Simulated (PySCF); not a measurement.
# Spinor energies of Es⁸¹⁺ (einsteinium, charge +81)

Start: [Ar]. Calculated with PySCF 2.14 in an even-tempered Gaussian basis (17 s from 12 bohr⁻², ratio 2.6; 15 p from 15 bohr⁻², ratio 2.6; 5 d from 16 bohr⁻², ratio 2.8; 3 f from 230 bohr⁻², ratio 2.8): generalised Hartree-Fock with the X2C-1e Hamiltonian and a Gaussian nucleus; spin-orbit coupling (SO) screened by Boettger's factors.

```csv
spinor shell,electrons,"ε, screened SO (eV)",weight of nominal j (screened SO),"rms radius, screened SO (bohr)"
1s1/2,2,-146707.5,1.000,0.0136
2s1/2,2,-34223.8,1.000,0.0547
2p1/2,2,-33369.1,1.000,0.0454
3s1/2,2,-13434.2,1.000,0.134
3p1/2,2,-13085.9,1.000,0.126
3p3/2,4,-11578.9,1.000,0.143
```

Where does 2p3/2 lie, and what is the 2p spin-orbit splitting (screened SO)?

At -27742.8 eV, 5626.3 eV above 2p1/2.

```csv
quantity,screened SO
E (hartree),-25449.28703
M_J,0
⟨J²⟩,0.000
⟨L²⟩,0.224
⟨S²⟩,0.224
```

Breit and QED terms are absent; they matter most for the inner s and p1/2 levels.

Densities and radii are taken from the X2C orbitals without a picture-change correction, which distorts them close to the nucleus.
